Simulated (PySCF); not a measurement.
The same groups moved round the core (silole methyl). Isolated molecules, 0 K electronic values unless said otherwise. Strings in code marks are SMILES.

The brightest of the four lowest singlets (TDA) from two functionals at the same geometries (PBE0-D3(BJ)/def2-TZVP), both in PySCF: PBE-D3(BJ)/def2-TZVP and ωB97X-D3(BJ)/def2-TZVP. Excitations are Tamm–Dancoff values on a coarser integration grid. The basis has no diffuse functions, so Rydberg states are missing or too high.

| species | PBE-D3(BJ)/def2-TZVP (eV) |
|---|---|
| `[SiH2]1C=CC=C1C` | 4.37 |
| `[SiH2]1C=C(C)C=C1` | 4.49 |
| `C1C=C[SiH](C)C=1` | 5.56 |

What does ωB97X-D3(BJ)/def2-TZVP give for each?


- `[SiH2]1C=CC=C1C`: 4.72
- `[SiH2]1C=C(C)C=C1`: 7.05
- `C1C=C[SiH](C)C=1`: 7.06
Over these rows, drawn at random from the members with no instability flagged (it was tested for open shells, ions and some series alone), PBE minus ωB97X-D3(BJ): mean -1.47 eV, from -2.56 eV to -0.35 eV.
